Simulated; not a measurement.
The seaborgium ion Sg2+, configuration [Hg] 5f14 6p5.5 6d3 7s1 7d0.5 (fractional occupations, a model configuration). Calculated with a radial shooting solver on a logarithmic mesh with Libxc functionals: Dirac Kohn-Sham, BLYP, spin-unpolarised, spherical densities, point nucleus; open shells are shared between the two j in proportion to 2j + 1.

Normalised radial functions P(r) = r R(r) (large component), r in bohr:

```
   r/bohr * 5f5/2, o 5f7/2 (the largest magnitude, 1.19, reaches the edge; | marks zero, & curves that meet)
0.0006636                             &
 0.000785                             &
0.0009212                             &
  0.00109                             &
 0.001289                             &
 0.001525                             &
 0.001804                             &
 0.002134                             &
 0.002504                             &
 0.002962                             &
 0.003504                             &
 0.004145                             &
 0.004904                             &
 0.005801                             &
 0.006807                             &
 0.008052                             &
 0.009526                             &
  0.01127                             &
  0.01333                             &
  0.01577                             &
  0.01865                             &
  0.02189                             &
  0.02589                             &
  0.03063                             &
  0.03623                             |&
  0.04286                             |&
   0.0507                             | &
   0.0595                             | o*
  0.07038                             |   &
  0.08326                             |    o*
  0.09849                             |       &
   0.1165                             |         o*
   0.1378                             |           o*
   0.1617                             |             o*
   0.1913                             |              &
   0.2263                             |            &
   0.2677                             |        &
   0.3167                             | *o
   0.3746                      *o     |
   0.4396              *o             |
   0.5201       *o                    |
   0.6152   *o                        |
   0.7278  &                          |
   0.8609    &                        |
    1.018        &                    |
    1.205             &               |
    1.414                 o*          |
    1.672                     o*      |
    1.978                        o*   |
     2.34                           & |
    2.768                            &|
    3.275                             &
    3.843                             &
    4.546                             &
    5.377                             &
    6.361                             &
    7.525                             &
    8.901                             &
    10.45                             &
    12.36                             &
    14.62                             &
    17.29                             &
```

5f5/2: eigenvalue -53.571 eV, 1 radial node at r = 0.329 bohr, <r> = 0.849 bohr, 90 % of the charge inside 1.31 bohr. 5f7/2: eigenvalue -49.849 eV, 1 radial node at r = 0.335 bohr, <r> = 0.872 bohr, 90 % of the charge inside 1.35 bohr.

Run time: the run behind this needed 0.34 s (wall time) on one thread of Arm Neoverse N1. The host was shared with other jobs, which can slow a run.
